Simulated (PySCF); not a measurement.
# Two-photon absorption: `CB(C)c1ccc([O-])cc1`, [C8H10BO]-, charge -1

Molfile (atoms numbered from 1):
```
C8H10BO
     RDKit          3D

 20 20  0  0  0  0  0  0  0  0999 V2000
   -2.6953    1.1990   -0.3492 C   0  0  0  0  0  0  0  0  0  0  0  0
   -1.6989   -0.0442   -0.1643 B   0  0  0  0  0  0  0  0  0  0  0  0
   -2.3149   -1.4422    0.3239 C   0  0  0  0  0  0  0  0  0  0  0  0
   -0.2142    0.0985   -0.4437 C   0  0  0  0  0  0  0  0  0  0  0  0
    0.7102   -0.9808   -0.2928 C   0  0  0  0  0  0  0  0  0  0  0  0
    2.0557   -0.8683   -0.5413 C   0  0  0  0  0  0  0  0  0  0  0  0
    2.6683    0.3754   -0.9859 C   0  0  0  0  0  0  0  0  0  0  0  0
    3.8860    0.4926   -1.2145 O   0  0  0  0  0  0  0  0  0  0  0  0
    1.7186    1.4685   -1.1367 C   0  0  0  0  0  0  0  0  0  0  0  0
    0.3778    1.3237   -0.8800 C   0  0  0  0  0  0  0  0  0  0  0  0
   -3.7475    0.9647   -0.1165 H   0  0  0  0  0  0  0  0  0  0  0  0
   -2.3940    2.0469    0.2915 H   0  0  0  0  0  0  0  0  0  0  0  0
   -2.6612    1.5844   -1.3839 H   0  0  0  0  0  0  0  0  0  0  0  0
   -1.8396   -1.7793    1.2623 H   0  0  0  0  0  0  0  0  0  0  0  0
   -3.4040   -1.4134    0.4948 H   0  0  0  0  0  0  0  0  0  0  0  0
   -2.1149   -2.2416   -0.4118 H   0  0  0  0  0  0  0  0  0  0  0  0
    0.3231   -1.9522    0.0397 H   0  0  0  0  0  0  0  0  0  0  0  0
    2.7315   -1.7210   -0.4133 H   0  0  0  0  0  0  0  0  0  0  0  0
    2.1337    2.4260   -1.4699 H   0  0  0  0  0  0  0  0  0  0  0  0
   -0.2747    2.1952   -1.0171 H   0  0  0  0  0  0  0  0  0  0  0  0
  1  2  1  0
  2  3  1  0
  2  4  1  0
  4  5  1  0
  5  6  2  0
  6  7  1  0
  7  8  1  0
  7  9  2  0
  9 10  1  0
 10  4  2  0
  1 11  1  0
  1 12  1  0
  1 13  1  0
  3 14  1  0
  3 15  1  0
  3 16  1  0
  5 17  1  0
  6 18  1  0
  9 19  1  0
 10 20  1  0
M  CHG  1   8  -1
M  END
```

Method used: TDDFT CAM-B3LYP/aug-cc-pVDZ excited states, vertical, gas phase in PySCF 2.14.0. Geometry: PBE0-D3(BJ)/def2-SVP.

For a gas-phase anion, states above the detachment energy (about 2.3 eV, taken as minus the energy of the highest occupied orbital) lie in the continuum and depend on the basis.

(1) Give the one- and two-photon strengths of the lowest singlets.

Answers

(1) δ for parallel linear polarisation; σ at the peak of a Lorentzian of half width 0.1 eV, single beam; Ω is circular over linear.
| state | E (eV) | f | photon λ (nm) | δ (au) | σ (GM) | Ω | main |
| --- | --- | --- | --- | --- | --- | --- | --- |
| S1 | 3.32 | 0.001 | 747 | <0.1 | 0.00 | – | HOMO→LUMO 0.78, HOMO→LUMO+2 0.16 |
| S2 | 3.67 | 0.000 | 675 | 167 | 0.83 | 1.50 | HOMO→LUMO+1 0.77, HOMO→LUMO+4 0.20 |
| S3 | 3.77 | 0.002 | 658 | 17.4 | 0.09 | 1.50 | HOMO→LUMO+2 0.66, HOMO→LUMO 0.16 |
| S4 | 3.91 | 0.053 | 635 | 243 | 1.36 | 0.26 | HOMO→LUMO+3 0.92 |
| S5 | 4.04 | 0.481 | 614 | 1070 | 6.41 | 0.86 | HOMO→LUMO+7 0.89 |
| S6 | 4.12 | 0.000 | 602 | 22 | 0.14 | 1.50 | HOMO→LUMO+4 0.72, HOMO→LUMO+1 0.19 |

Among these, the strongest one-photon state is S5, the strongest two-photon state S5.

The PySCF run behind this (20 atoms in its input) took 2.3 min on one thread of Intel Xeon Platinum 8488C. The host was shared with other jobs, which can slow a run.
